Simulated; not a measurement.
Reactions of C₂H₈AlB, SMILES `CB[CH2][AlH2]`.

Calculated with an electronic-structure code (gas phase, PBE0-D4/def2-TZVP geometries, no zero-point term in ΔE). CBS: MP2 limit from def2 TZ/QZ plus the TZ coupled-cluster correction, frozen cores. This one scheme is used for every species. Functionals use def2-TZVPP. def2 core potentials past Kr. For Br, I outer-core shells are correlated without core-valence functions, which leaves a few kJ/mol of doubt a bond. Scalar relativity is left out up to krypton. Each species was taken in one conformer, which may not be the lowest. Close contacts that the SMILES don't draw, and that count in the energies: H···Al 1.86 Å in `N[SiH2]B[CH2][AlH2]`.

```csv
reaction,MP2/CBS(def2) (eV),PBE0-D4 (eV),CCSD(T)/CBS(def2) (eV)
`CB[CH2][AlH2]` + HBr → `[AlH2][Br]` + `CBC`,-1.46,-1.40,-1.43
`CB[CH2][AlH2]` + H₂O → `OB[CH2][AlH2]` + CH₄,-1.35,-1.36,-1.35
`CB[CH2][AlH2]` + HI → `CBI` + `[CH3][AlH2]`,-0.51,-0.40,-0.44
`CB[CH2][AlH2]` + H₂ → `B[CH2][AlH2]` + CH₄,-0.18,-0.20,-0.22
`CB[CH2][AlH2]` + `NCN` → `NC[NH][AlH2]` + `CBC`,-0.73,-0.66,-0.72
`CB[CH2][AlH2]` + `C=C=C=N` → `C=C=C=[N][AlH2]` + `CBC`,-0.95,-0.85,-0.86
`CB[CH2][AlH2]` + `BO` → `BO[CH2][AlH2]` + `BC`,1.71,1.64,1.62
`CB[CH2][AlH2]` → `[BH2][Al]([CH3])[CH3]`,0.87,0.83,0.79
`CB[CH2][AlH2]` + NH₃ → `CBCN` + `[AlH3]`,1.37,1.27,1.30
`CB[CH2][AlH2]` + `N[SiH2][Si](N)(Cl)Cl` → `N[SiH2]B[CH2][AlH2]` + `C[Si](N)(Cl)Cl`,-0.27,-0.30,-0.27
```

Largest T1 diagnostic: 0.016, for `C=C=C=[N][AlH2]`.

Wall-clock times of runs on species here (2 to 14 atoms): PBE0-D4/def2-TZVPP single point (26 runs), 0.05 to 6.5 s each on 2 to 4 threads, plus one NVIDIA H100 GPU for one of the runs; PBE0-D4/def2-TZVP vibrational analysis (24 runs), 0.15 s to 3.2 min each on 2 to 4 threads. They ran on various AMD EPYC, Arm Neoverse and Intel Xeon processors (where recorded). Some hosts and some GPUs were shared, so the times are rough. The program was a development build.
